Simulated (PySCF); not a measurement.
## No⁹⁸⁺: ionisation energy

No⁹⁸⁺ [He] 2s2 (1S) → No⁹⁹⁺ [He] 2s1 (2S), as a difference of total energies. All numbers are calculated (PySCF 2.14, scalar relativity by spin-free X2C-1e, in an uncontracted even-tempered set (17 s from 99 bohr⁻², ratio 2.2; 8 p from 150 bohr⁻², ratio 2.4; 5 d from 450 bohr⁻², ratio 2.4; 5 f from 670 bohr⁻², ratio 2.4; 4 g from 1000 bohr⁻², ratio 2.4)). Correlated levels: nothing frozen; virtual orbitals above 40 to 60 times the deepest correlated orbital energy dropped. The calculations carry no spin-orbit coupling.

| method | ionisation energy (eV) |
| --- | --- |
| UHF | 42154.7 |
| LDA | 42133.2 |
| PBE | 42174.0 |
| PBE0 | 42169.5 |
| r2SCAN | 42153.4 |
| B97-3 | 42164.7 |
| BLYP | 42173.2 |
| MP2 (all electrons) | 42158.1 |
| SCS-MP2 (all electrons) | 42158.8 |

Question: How much does correlation contribute at MP2 (all electrons)?

Answer: 42158.1 − (42154.7) = 3.4 eV, measured against UHF.

For this ion Breit and QED terms and the two-electron picture change, all absent here, outweigh the differences among the correlated methods.

For comparison: 42100 ± 500 eV (theoretical estimate listed by NIST; NIST Atomic Spectra Database, ionization energies).
